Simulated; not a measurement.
Reactions of C4H10O2Si (`CC(C)(C)O[Si]O`).

Isolated molecules relaxed with PBE0-D4/def2-TZVP; ΔE leaves out vibrations. CBS: MP2 limit from def2 TZ/QZ plus the TZ coupled-cluster correction, frozen cores. This one scheme is used for every species, atoms too. Functionals use def2-TZVPP. B3LYP here is the variant with VWN-RPA as its local correlation; programs differ in this. No spin–orbit coupling; open shells (•) take unrestricted orbitals. Spin–orbit coupling would lower the free atoms: a little for C, O, Si. For Ge outer-core shells are correlated without core-valence functions, so the limit isn't a true one: a few kJ/mol of doubt a bond, and 10 to 20 or more in all where bonds break to atoms. Scalar relativity is left out up to krypton. One conformer a species, not always the lowest.

| reaction | CCSD(T)/CBS(def2) (kJ/mol) |
| --- | --- |
| `CC(C)(C)O[Si]O` + H₂O → `O[Si]O` + `CC(C)(C)O` | -1 |
| `CC(C)(C)O[Si]O` + HCl → `CC(C)(C)O[Si]Cl` + H₂O | -3 |
| `CC(C)(C)O[Si]O` → `O[Si]O` + `C=C(C)C` | ? |
| `CC(C)(C)O[Si]O` + H–F → `O[Si]F` + `CC(C)(C)O` | ? |
| `CC(C)(C)O[Si]O` → 4 C• + 10 H• + 2 O• + Si• | 6852 |
| `CC(C)(C)O[Si]O` + H₂S → `O[Si]S` + `CC(C)(C)O` | ? |
| `CC(C)(C)O[Si]O` + `CNC` → `CN(C)[Si]O` + `CC(C)(C)O` | 36 |
| `CC(C)(C)O[Si]O` + `CC(C)(C)O` → `CC(C)(C)O[Si]OC(C)(C)C` + H₂O | -2 |
| `CC(C)(C)O[Si]O` + `[CH3][GeH]([NH2])[F]` → `[CH3][GeH]([F])[NH]C(C)(C)C` + `O[Si]O` | -11 |
| `CC(C)(C)O[Si]O` + HCl → `O[Si]Cl` + `CC(C)(C)O` | 2 |

Problem. Fill in the missing values. (An estimate is asked.)

Solution. The calculation gave: `CC(C)(C)O[Si]O` → `O[Si]O` + `C=C(C)C`: +64.2 kJ/mol; `CC(C)(C)O[Si]O` + H–F → `O[Si]F` + `CC(C)(C)O`: -38.6 kJ/mol; `CC(C)(C)O[Si]O` + H₂S → `O[Si]S` + `CC(C)(C)O`: +52.2 kJ/mol.

Largest T1 diagnostic: 0.015, for `O[Si]S`.

Wall-clock times of runs on species here (2 to 29 atoms): PBE0-D4/def2-TZVPP single point (17 runs), 0.15 to 13 s each on 2 to 6 threads, plus one NVIDIA H100 GPU for 4 of the runs; PBE0-D4/def2-TZVP vibrational analysis (13 runs), 0.8 s to 2.6 min each on 2 to 4 threads, plus one NVIDIA H100 GPU for one of the runs. They ran on various AMD EPYC, Arm Neoverse and Intel Xeon processors (where recorded). Some hosts and some GPUs were shared, so the times are rough. The program was a development build.
